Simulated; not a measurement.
Values are calculated unless marked as measured or tabulated.
Kinetic energies: the exact non-interacting value of the Kohn-Sham orbitals and orbital-free approximations, in hartree. Species: Si7+ [He] 2s2 2p3; Bi [Hg] 6p3; Be [He] 2s2; I2+ [Kr] 4d10 5s2 5p3; He [He]. Code: a radial shooting solver on a logarithmic mesh with Libxc functionals. Model: non-relativistic Kohn-Sham, exchange-only PBE, spin-polarised, spherical densities, point nucleus. Every spin shell is full or empty, so the densities are truly spherical. Functionals are evaluated on that one density, not self-consistently.

| functional | Si7+ | Bi | Be | I2+ | He |
|---|---|---|---|---|---|
| exact | 262.481 | 20094.2 | 14.5450 | 6916.20 | 2.85204 |
| Thomas-Fermi | 240.58 | 19179 | 13.053 | 6555.8 | 2.5234 |
| von Weizsacker | 190.00 | 7025.4 | 13.603 | 2820.6 | 2.8520 |
| TF + vW/9 | 261.69 | 19960 | 14.565 | 6869.2 | 2.8403 |
| TF + vW/5 | 278.58 | 20584 | 15.774 | 7119.9 | 3.0938 |
| LC94 | 262.70 | 20100 | 14.560 | 6920.5 | 2.8318 |
| revAPBEK | 264.27 | 20132 | 14.681 | 6935.8 | 2.8555 |
| Pearson | 255.58 | 19930 | 13.935 | 6853.4 | 2.7044 |
| LKT | 365.52 | 23248 | 22.438 | 8213.9 | 4.5205 |
| PG1 | 348.96 | 22552 | 21.357 | 7934.6 | 4.3007 |
| Ernzerhof | 265.06 | 20001 | 14.868 | 6887.8 | 2.9303 |

Run times: 5 timed runs behind this took 0.06 to 0.29 s of wall time each (median 0.07 s), on one thread (processor not recorded).
